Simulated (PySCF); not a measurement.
U⁴⁷⁺: ionisation energy

U⁴⁷⁺ [Kr] 4d9 [4d3/2^4 4d5/2^5, M_J = 5/2] → U⁴⁸⁺ [Kr] 4d8 [4d3/2^4 4d5/2^4, M_J = 4], as a difference of total energies. All numbers are calculated (PySCF 2.14, the two-component X2C-1e Hamiltonian, in an even-tempered Gaussian basis (16 s from 6.6 bohr⁻², ratio 2.8; 14 p from 8.5 bohr⁻², ratio 2.8; 9 d from 8.5 bohr⁻², ratio 2.8; 3 f from 37 bohr⁻², ratio 3)). Correlated levels: [Ar] 3d10 frozen; the 90 highest virtual spinors dropped. "Screened" scales the spin-orbit matrix elements by Boettger's factors to mimic the two-electron term; Breit and QED terms are absent.

```
                    method  ionisation energy (eV)
           GHF (spin-free)                  2667.8
          GMP2 (spin-free)                  2668.3
 GHF (screened spin-orbit)                  2645.4
GMP2 (screened spin-orbit)                  2645.9
```

Breit and QED terms and the two-electron picture change are absent.

The spin-free rows relax to the high-spin LS determinant and lack the spin-orbit shift.

The labels give the starting determinants; with spin-orbit coupling the two ends relaxed to ⟨J²⟩ = 8.75, ⟨L²⟩ = 6.23, ⟨S²⟩ = 0.98 and ⟨J²⟩ = 20.00, ⟨L²⟩ = 13.45, ⟨S²⟩ = 1.93.

For comparison: 2646 ± 4 eV (theoretical estimate listed by NIST; NIST Atomic Spectra Database, ionization energies).
